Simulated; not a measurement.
`O=C=[N][Hf]([OH])([OH])[F]` + H₂O → `O=C=[N][Hf]([OH])([OH])[OH]` + H–F  (formal hydrolysis of the Hf–F bond)

Gas-phase electronic energies from the program, PBE0-D4/def2-TZVP geometries. CBS: MP2 limit from def2 TZ/QZ plus the TZ coupled-cluster correction, frozen cores. This one scheme is used for every species. Functionals use def2-TZVPP. B3LYP here is the variant with VWN-RPA as its local correlation; programs differ in this. def2 core potentials past Kr. For Hf outer-core shells are correlated without core-valence functions, which leaves a few kJ/mol of doubt a bond. Each species was taken in one conformer, which may not be the lowest.

```csv
level,ΔE (kJ/mol)
B3LYP-D4,53.2
ωB97M-V,52.9
PBE,56.4
HF/def2-TZVPP,54.8
```

Question: What does CCSD(T)/CBS give? (An estimate is asked.)

Answer: The calculation gave: +48.2 kJ/mol. The listed levels differ from it by 5.0, 4.7, 8.2, 6.6 kJ/mol.

Largest T1 diagnostic among the species: 0.017.

In def2-TZVPP, CCSD(T) changes the Hartree–Fock value by −7.0 kJ/mol (the triples alone add −0.5 kJ/mol) and MP2 changes it by −10.1 kJ/mol.

CCSD(T)/CBS has its own doubt, a few kJ/mol and more with outer-core shells, so smaller differences from it don't rank the levels.

Wall times of runs on species here (2 to 10 atoms): B97M-V/def2-TZVPP single point (3 runs), 0.45 to 14 s each on 2 to 4 threads; PBE0-D4/def2-TZVP relaxation (4 runs), 0.76 to 60 s each on 2 to 4 threads, plus one NVIDIA H100 GPU for one of the runs. They ran on AMD EPYC 7R13 or Arm Neoverse V1 (where recorded). Some hosts and some GPUs were shared, and the program was a development build.
